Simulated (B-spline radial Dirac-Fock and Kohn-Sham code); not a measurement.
Calculated with a radial B-spline solver, using Dirac-Fock energy differences between relaxed states, corrected for Breit and QED terms. Free atoms and ions in their tabulated ground configurations, energies from the vacuum level.

**Question.** Order these levels by binding energy, lowest first.
A. Md⁺ 4p1/2
B. Os⁵⁺ 3p1/2
C. Hf 3p1/2
D. Pr⁴⁺ 3p1/2
E. Os⁷⁺ 3p3/2
F. Cf⁴⁺ 4s

**Answer.** D (1401.5 eV), A (1837.5 eV), F (1877.2 eV), C (2375.0 eV), E (2578.4 eV), B (2874.7 eV).

**Question.** Order these levels by binding energy, lowest first.
A. Pr³⁺ 2p3/2
B. Ho⁵⁺ 2p1/2
C. Hg⁷⁺ 2p3/2
D. Eu⁶⁺ 2s
E. Hs⁴⁺ 3p1/2
F. Bh⁷⁺ 3d3/2

**Answer.** F (5891.3 eV), A (6001.0 eV), D (8156.3 eV), E (8856.1 eV), B (8998.5 eV), C (12406.0 eV).

**Question.** Order these levels by binding energy, lowest first.
A. Zn⁶⁺ 3s
B. Rb⁺ 3s
C. Sc²⁺ 2p1/2
D. Br⁴⁺ 3p1/2
E. Xe⁶⁺ 4p3/2
F. Sc³⁺ 2p1/2

**Answer.** E (235.0 eV), D (258.2 eV), A (274.5 eV), B (338.4 eV), C (432.4 eV), F (452.2 eV).
